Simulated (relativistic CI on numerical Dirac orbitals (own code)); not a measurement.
Computed by Dirac-Coulomb-Breit CI, KLI orbitals optimised for each configuration, a model potential for QED, valence Slater integrals scaled by 0.85, P86 correlation estimate, and configurations built on the next ion tied to the tabulated ionisation energy (semi-empirical) (own radial code, finite nucleus).

CI space (outside the closed core [Rn]): 5f¹³7s, 5f¹³6d, 5f¹³7p, 5f¹³7d, 5f¹³8s, 5f¹³6f, 5f¹³7f, 5f¹⁴, 5f¹²7s², 5f¹²7s6d, 5f¹²6d², 5f¹¹7s6d², 5f¹²6d7p, 5f¹²7s7p, 5f¹³8p, 5f¹³9s, 5f¹³8d, 5f¹³9p, 5f¹³5g, 5f¹²7p², 5f¹¹7s²6d, 5f¹³9d, 5f¹²7s8p, 5f¹²6d7d. Levels of other configurations are missing.

Configurations that consist of the next ion and one excited electron were tied to the tabulated ionisation energy; Rydberg ones are usually within 1,000 to 3,000 cm⁻¹ and the lowest ones within about 6,000 (9,000 in d shells), while levels on excited terms of the next ion carry the error of that term, and the other configurations can be misplaced by 10,000 cm⁻¹ or more. Rates follow the energies as ν³ (E1, M1) or ν⁵ (E2), so rates, branching and lifetimes can be off by large factors. The fine structure of a lone outer electron comes out too small, for d and f at times inverted, and misplaced configurations move strength between like terms.

Outline of the computed level scheme of Md II. Lowest level of each configuration: 5f¹³7s ³F°4 at 0.0000 eV; 5f¹⁴ ¹S0 at 1.2937 eV; 5f¹²7s² ³H6 at 2.1022 eV; 5f¹³6d ³P°2 at 2.8070 eV; 5f¹³7p ³D3 at 3.4073 eV; 5f¹²7s6d ⁵F5 at 3.4914 eV.

Some strong electric-dipole decays among the lowest 45 levels: 5f¹³7p ¹D2 → 5f¹³7s ¹F°3 (2.4e+08 s⁻¹); 5f¹³7p ³G5 → 5f¹³7s ³F°4 (2.0e+08 s⁻¹); 5f¹³7p ³D3 → 5f¹³7s ³F°4 (1.1e+08 s⁻¹); 5f¹³7p ¹F3 → 5f¹³7s ¹F°3 (1.1e+08 s⁻¹); 5f¹³7p ³F4 → 5f¹³7s ³F°4 (9.2e+07 s⁻¹); 5f¹³7p ³G4 → 5f¹³7s ¹F°3 (8.0e+07 s⁻¹); 5f¹³7p ³F4 → 5f¹³7s ¹F°3 (6.6e+07 s⁻¹); 5f¹³7p ¹F3 → 5f¹³7s ³F°4 (4.5e+07 s⁻¹).

Rates of lines that live on the mixing of spin multiplicities can be off by large factors.

LS names give the leading component of a level, which can be under half, so a name can repeat, a term be missing and a line seem to break the LS rules.

The run behind this needed 34 s (wall time) on one thread (processor not recorded).
